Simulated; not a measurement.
Q: Neutral roentgenium, configuration [Rn] 5f13 6d10 7s2 (a chosen configuration; the ground configuration is not known). Calculated with a radial shooting solver on a logarithmic mesh with Libxc functionals: scalar-relativistic Kohn-Sham, LDA (Slater exchange, Perdew-Wang correlation), spin-unpolarised, spherical densities, finite nucleus; Fermi nuclear charge, rms radius 6.05 fm (estimated from 0.836 A^(1/3) + 0.57 fm). Some entries of the table are withheld. Estimate them.

orbital,occ.,eigenvalue (eV),<r> (bohr),r(max) (bohr)
1s,2,-187355.2,0.009989,0.005409
2s,2,-37970.30,0.04193,(1)
2p,6,-28737.43,0.04206,(2)
3s,2,-10151.56,0.1094,0.1010
3p,6,-7685.119,0.1187,0.1093
3d,10,-6154.538,(3),0.09050
4s,2,-2884.083,0.2334,0.2239
4p,6,-2085.504,0.2613,0.2500
4d,10,-1503.375,0.2698,0.2528
4f,14,-958.4008,0.2564,0.2129
5s,2,-743.0216,0.4608,0.4464
5p,6,-476.7814,0.5322,0.5105
5d,10,-265.2504,0.6007,0.5617
6s,2,-132.1148,0.9421,0.8860
5f,13,-71.2047,0.7208,0.6231
6p,6,-60.4778,1.179,1.073
7s,2,-9.2893,2.494,2.103
6d,10,-8.4398,1.763,1.405

A: 
(1) 2s r(max) (bohr): 0.03495
(2) 2p r(max) (bohr): 0.03225
(3) 3d <r> (bohr): 0.1095

Run time: the run behind this took 0.27 s of wall time on one thread (processor not recorded).
